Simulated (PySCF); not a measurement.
Start geometry of `C#CBP` from GFN2-xTB (Å):
```
atom  x, y, z in Å
C1     2.226   -0.365   -0.138
C2     1.102    0.156   -0.119
B3    -0.289    0.747   -0.072
P4    -1.724   -0.329   -0.423
H5     3.164   -0.772   -0.177
H6    -0.421    1.908    0.084
H7    -1.394   -1.495    0.242
H8    -2.609    0.132    0.550
```

**Question.** What comes out of this run: PySCF, PBE0-D3(BJ)/def2-SVP geometry optimisation, gas phase?

**Answer.** 
```
atom  x, y, z in Å
C1     2.2695   -0.2752   -0.1822
C2     1.1367    0.1754   -0.1262
B3    -0.2711    0.7162   -0.0426
P4    -1.7598   -0.3801   -0.3777
H5     3.2697   -0.6681   -0.2326
H6    -0.4648    1.8999    0.0994
H7    -1.4165   -1.6038    0.2551
H8    -2.7091    0.1160    0.5540
```

The energy falls by 3.9 kcal/mol over 7 energy and gradient evaluations, the largest force component goes from 0.0761 to 1.6e-04 Eh/bohr, and the atoms move by 0.072 Å rms after alignment. Among the bonds, B3–P4 and C1–H5 change most and about equally (+0.052 Å). Bonds longer at the end by more than 0.005 Å: 5 of 7; shorter: 1. Among the angles that change most is H7–P4–H8, from 95.4° to 99.8°. Rotational constants go from 26036, 2750, 2524 to 26808, 2629, 2426 MHz. The orientation of the end geometry is arbitrary; only internal coordinates are fixed.

The run used 80 basis functions and 47 SCF cycles in all. Time: 22 s of wall time; peak memory 0.33 GiB. Hardware: one thread, Arm Neoverse N1 (aarch64), shared host with 64 logical CPUs at a one-minute load of 61.

PBE0-D3(BJ)/def2-SVP frequencies: not computed here. One conformer, not necessarily the lowest.
